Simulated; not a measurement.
All-electron atom: Ac in [Rn] 6d1 7s2 (the NIST ground configuration).

Calculated with a radial shooting solver on a logarithmic mesh with Libxc functionals: scalar-relativistic Kohn-Sham, PBE, spin-unpolarised, spherical densities, finite nucleus; Fermi nuclear charge, rms radius 5.6697 fm.

Energy parts (eV):
| part | energy |
|---|---|
| total | -699100.62 |
| kinetic | 810641.45 |
| electron-nucleus | -1759819.09 |
| Hartree | 262176.04 |
| exchange-correlation | -12099.02 |

Orbitals (lengths in bohr, moments of r in powers of bohr):
orbital,occ.,eigenvalue (eV),<1/r>,<r^2>,<r^4>
1s,2,-106989.6,115.7,0.0002873,2.334e-07
2s,2,-19753.63,27.25,0.004311,0.00003248
2p,6,-16598.69,23.16,0.003791,0.00002864
3s,2,-4926.263,10.07,0.02761,0.001149
3p,6,-4042.166,8.909,0.02926,0.001339
3d,10,-3233.210,8.297,0.02431,0.001031
4s,2,-1223.996,4.380,0.1287,0.02373
4p,6,-934.6600,3.884,0.1492,0.03252
4d,10,-629.3116,3.507,0.1639,0.04156
4f,14,-300.8126,3.154,0.1688,0.05184
5s,2,-262.4636,1.942,0.5702,0.4575
5p,6,-175.1635,1.679,0.7266,0.7581
5d,10,-80.1519,1.372,1.049,1.686
6s,2,-40.5324,0.8180,2.861,11.79
6p,6,-20.1318,0.6514,4.395,29.12
7s,2,-3.9409,0.2881,21.27,695.0
6d,1,-2.2571,0.3649,15.11,443.7

The highest occupied level is 6d at -2.257 eV. The density falls to 0.001 e/bohr^3 at r = 5.54 bohr.

Timing: the calculation behind this took 0.14 s of wall time on one thread (processor not recorded).
